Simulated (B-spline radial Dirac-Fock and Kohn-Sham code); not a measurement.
## Subshell cross sections of Rn⁶⁺, photon energy 9090 eV

System: radon as Rn⁶⁺, [Xe] 4f14 5d10 6s2.

Input file task.json (cfg lists n, l and occupation; rrms is the nuclear radius in fm):

```json
{"items": [{
  "Z": 86,
  "q": 6,
  "cfg": [[1, 0, 2], [2, 0, 2], [2, 1, 6], [3, 0, 2], [3, 1, 6], [3, 2, 10], [4, 0, 2], [4, 1, 6], [4, 2, 10], [4, 3, 14], [5, 0, 2], [5, 1, 6], [5, 2, 10], [6, 0, 2]],
  "A": 222,
  "rrms": 5.6915,
  "do": ["binding", "quiet", "photo"],
  "hv": [31.3, 48.3, 52.7, 62.3, 77.7, 216.0, 463.0, 749.0, 3260.0, 4280.0, 5320.0, 9090.0, 26800.0, 29900.0, 34200.0, 47500.0, 50100.0, 54300.0, 74500.0, 78000.0, 83600.0, 85700.0, 129000.0, 133000.0]
}]}
```

Command: `python xray_run.py task.json out`

Method: a relativistic central-field model (Hartree-Slater potential of the initial state, Latter tail, multipole expansion of the photon field, Dirac-Fock thresholds). Computed with a radial finite-basis atomic code. The asymmetry parameter β is from the dipole term alone. Kinetic energies are from the vacuum level.

The last column is dσ/dΩ = σ/(4π) · [1 − (β/2) P₂(cos θ)] at θ = 90° from the beam of unpolarised light.

```csv
subshell,electrons,binding (eV),kinetic (eV),σ (kb),β,dσ/dΩ (kb/sr)
3s,2,4564.1,4525.9,5.68,1.88,0.664
3p1/2,2,4238.7,4851.3,8.02,1.59,0.891
3p3/2,4,3617.7,5472.3,14.7,1.69,1.66
3d3/2,4,3095.7,5994.3,10.2,1.31,1.08
3d5/2,6,2967.7,6122.3,13.2,1.21,1.37
4s,2,1179.2,7910.8,1.67,1.89,0.196
4p1/2,2,1035.3,8054.7,2.06,1.65,0.231
4p3/2,4,878.0,8212.0,3.58,1.76,0.410
4d3/2,4,645.6,8444.4,2.13,1.34,0.227
4d5/2,6,616.3,8473.7,2.74,1.19,0.283
4f5/2,6,310.5,8779.5,0.323,0.81,0.0309
4f7/2,8,303.7,8786.3,0.390,0.77,0.0371
5s,2,295.2,8794.8,0.404,1.89,0.0474
5p1/2,2,240.9,8849.1,0.448,1.66,0.0504
5p3/2,4,208.2,8881.8,0.757,1.77,0.0869
5d3/2,4,127.1,8962.9,0.347,1.34,0.0368
5d5/2,6,122.6,8967.4,0.442,1.19,0.0456
6s,2,88.23,9001.8,0.0856,1.89,0.0100
```

Branching ratios of the spin-orbit partners (statistical value in brackets): 3p 1.83 (2.00), 3d 1.29 (1.50), 4p 1.74 (2.00), 4d 1.29 (1.50), 4f 1.21 (1.33), 5p 1.69 (2.00), 5d 1.28 (1.50).

Run: 5.2 s of CPU time on 1 thread of Intel(R) Xeon(R) 6975P-C (shared host), peak memory 0.42 GiB.
